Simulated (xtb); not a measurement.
C4H16Al2N2, singlet, geometry from GFN2-xTB (such geometries of metal compounds can be far from the true shape). Base run: xtb with GFN2-xTB.

Geometry (Å):
```xyz
24

Al     1.4200    -0.0226    -0.0005
Al    -1.4200     0.0226     0.0012
N      0.0218     1.3709     0.0086
H      0.0313     1.9927    -0.7973
H      0.0320     1.9777     0.8259
C      2.2998    -0.0343     1.7838
H      2.9340    -0.9156     1.9213
H      1.6031    -0.0221     2.6290
H      2.9618     0.8267     1.9190
C      2.2721    -0.0385    -1.7979
H      2.9038    -0.9202    -1.9442
H      2.9316     0.8222    -1.9465
H      1.5609    -0.0283    -2.6308
N     -0.0218    -1.3709     0.0121
H     -0.0322    -1.9947    -0.7921
H     -0.0310    -1.9755     0.8310
C     -2.2976     0.0389     1.7866
H     -2.9594    -0.8218     1.9248
H     -2.9316     0.9206     1.9226
H     -1.5999     0.0289     2.6309
C     -2.2744     0.0339    -1.7952
H     -2.9340    -0.8272    -1.9407
H     -1.5642     0.0215    -2.6289
H     -2.9062     0.9152    -1.9430
```
All else is at xtb's defaults.
Base energy -24.74179 Eh.

Variants of this job, named by their change:

```csv
change,ΔE vs base (kcal/mol),HOMO-LUMO gap (eV),dipole (D),SCF cycles
base,0.000,6.28,0.03,13
acc = 1000,0.004,6.27,0.03,7
etemp = 3000,0.000,6.28,0.03,13
acc = 0.0001,0.000,6.28,0.03,20
alpb = acetone,___,___,___,13
```

Task: Some entries are withheld; supply them.

Result: 
- alpb = acetone, ΔE vs base (kcal/mol): -11.62
- alpb = acetone, HOMO-LUMO gap (eV): 6.30
- alpb = acetone, dipole (D): 0.04

ALPB and GBSA are two models with their own fitted parameters for each solvent, which aren't always the measured dielectric constant.
